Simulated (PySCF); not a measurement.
IK (SMILES [K][I]), singlet, at a GFN2-xTB geometry (such geometries of metal compounds can be far from the true shape) (core potentials on I).

Input for PySCF:
```python
from pyscf import gto, scf, dft, solvent

mol = gto.Mole()
mol.atom = '''
    K    -0.00000000   -0.00000000   -2.32381778
    I     0.00000000    0.00000000    0.83306675
'''
mol.basis = 'def2-svp'
mol.ecp = {'I': 'def2-svp'}
mol.verbose = 4
mol.build()

mf = dft.RKS(mol)
mf.xc = 'pbe0'
mf = mf.PCM()
mf.with_solvent.method = 'IEF-PCM'
mf.with_solvent.eps = 2.3741
mf.kernel()
```

Predict the HOMO-LUMO gap from PBE0/def2-SVP, IEF-PCM(toluene) run with PySCF.

4.66 eV

What Mulliken (on the basis functions themselves) charges in atom order does PBE0/def2-SVP, IEF-PCM(toluene) give?

K1 0.75, I2 -0.75

Give the number of basis functions at the level PBE0/def2-SVP, IEF-PCM(toluene).

50
